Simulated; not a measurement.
Values are calculated unless marked as measured or tabulated.
Ti4+, configuration [He] 2s2 2p5.75 3s2 3p6 4s0.25 (fractional occupations, a model configuration).

Code: a radial shooting solver on a logarithmic mesh with Libxc functionals. Model: scalar-relativistic Kohn-Sham, PBE, spin-polarised, spherical densities, point nucleus; open shells are filled with parallel spins first.

Energy parts (eV):
part                      energy
total                 -23018.733
kinetic                23217.100
electron-nucleus      -53654.851
Hartree                 8507.046
exchange-correlation   -1088.029

Orbitals (lengths in bohr, moments of r in powers of bohr; r(max) is where P^2 peaks):
orbital  occ.  eigenvalue (eV)   r(max)
1s up       1        -4940.675  0.04555
1s down     1        -4939.934  0.04555
2s up       1        -604.2236   0.2682
2s down     1        -602.9491   0.2683
2p up       3        -512.5313   0.2188
2p down  2.75        -511.0639   0.2189
3s up       1        -117.5279   0.8492
3s down     1        -117.3386   0.8499
3p up       3         -92.8802   0.8693
3p down     3         -92.6733   0.8702
4s up    0.25         -38.7175    2.200
4s down     0         -37.9758    2.184

The highest occupied level is 4s up at -38.717 eV. Spin moment in Bohr magnetons: 0.5.

The run behind this took 0.18 s (wall time) on one thread (processor not recorded).
